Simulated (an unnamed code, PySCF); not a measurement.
Energy difference R1 → P1 + P2, each structure at its B3LYP-D3(BJ)/def2-TZVP stationary point, reached from a drawn start (curvature not checked).
P1, CH4 (SMILES C) (charge 0, multiplicity 1):
```xyz
5

C      0.00000     0.00000     0.00000
H      0.62892     0.62892     0.62892
H     -0.62892    -0.62892     0.62892
H      0.62892    -0.62892    -0.62892
H     -0.62892     0.62892    -0.62892
```
P2, CH2O (SMILES C=O) (charge 0, multiplicity 1):
| atom | x (Å) | y (Å) | z (Å) |
|---|---|---|---|
| O | 0.0000 | 0.0000 | 1.1930 |
| C | 0.0000 | 0.0000 | -0.0059 |
| H | 0.0000 | 0.9388 | -0.5935 |
| H | 0.0000 | -0.9388 | -0.5935 |
R1: C2H6O (SMILES COC), charge 0, multiplicity 1.

P less R. No zero-point or thermal terms.

Correlated levels freeze the cores. CBS(a, b) extrapolates the correlation energy as X⁻³ and adds the Hartree–Fock energy of set b.

Programs: unnamed code (Gaussian basis) for Hartree–Fock, density functionals and correlated methods; PySCF for the D3/D4 terms. Each number belongs to the level named beside it.

PBE/def2-TZVPP gives 3.88 kcal/mol for the reaction energy.

Question: Predict the shift from PBE, with its sign, for: PBE-D3(BJ)/def2-TZVPP, r2SCAN/def2-TZVPP, PBE0/def2-TZVPP, wB97M-V/def2-TZVPP, B2PLYP/def2-TZVPP, MP2/CBS(cc-pVTZ, cc-pVQZ), CCSD(T)/CBS(cc-pVTZ, cc-pVQZ).

Answer: PBE-D3(BJ)/def2-TZVPP 1.16; r2SCAN/def2-TZVPP 1.38; PBE0/def2-TZVPP 2.57; wB97M-V/def2-TZVPP 0.96; B2PLYP/def2-TZVPP -1.84; MP2/CBS(cc-pVTZ, cc-pVQZ) 0.66; CCSD(T)/CBS(cc-pVTZ, cc-pVQZ) 0.34 kcal/mol. 6 of 7 lie above PBE; the widest gap is to PBE0/def2-TZVPP.

The unnamed code is a program for electronic structure.
